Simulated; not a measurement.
CH3InO4, SMILES `O=[C](O)[In]([OH])[OH]`. Charge 0, multiplicity 1. In takes the def2 core potential.

Cartesian coordinates in Å:
```
O -0.646 0.013 -2.337
C -0.259 0.563 -1.348
O -0.075 1.890 -1.262
In 0.221 -0.440 0.527
O -1.057 -1.021 1.925
O 2.044 -1.004 1.022
H -0.301 2.276 -2.127
H -1.973 -0.802 1.739
H 2.045 -1.475 1.860
```

Q: List the harmonic frequencies (cm⁻¹, unscaled) at PBE0-D4/def2-TZVP. (An estimate is asked.)

A: The calculation gave: 25, 72, 95, 130, 210, 282, 290, 347, 442, 597, 611, 670, 698, 792, 838, 1131, 1297, 1812, 3681, 3877, 3896.

Q: Is this a minimum?

A: Yes, all 21 modes are real.

Q: Give the ideal-gas thermochemistry at 298.15 K and 1 bar (rigid rotor, harmonic oscillator; point group C1, symmetry number 1).

A: Zero-point energy 130.3 kJ/mol; H(298) − E = 155.7 kJ/mol; entropy 401.3 J/(mol·K), of which translation 174.5, rotation 118.6, vibration 108.2; G(298) − E = 36.1 kJ/mol. Modes under 100 cm⁻¹ are hindered rotations or soft bends, so the harmonic entropy is rough.

Q: And at 400, 500, 600, 800 and 1000 K?

A: 
```
T (K)  H − E (kJ/mol)  S (J/mol/K)  G − E (kJ/mol)
  400           169.1        439.8            -6.8
  500           183.5        471.8           -52.4
  600           198.8        499.7          -101.0
  800           231.2        546.2          -205.8
 1000           265.3        584.3          -319.0
```

Q: Rotational constants (cm⁻¹)?

A: 0.1272, 0.04549, 0.03987.

Wall times of runs on this molecule (9 atoms): PBE0-D4/def2-TZVP relaxation, 66 s; PBE0-D4/def2-TZVP vibrational analysis, 2.6 min. They ran on 4 threads of Arm Neoverse V1. The hosts were shared with other jobs. The program was a development build.
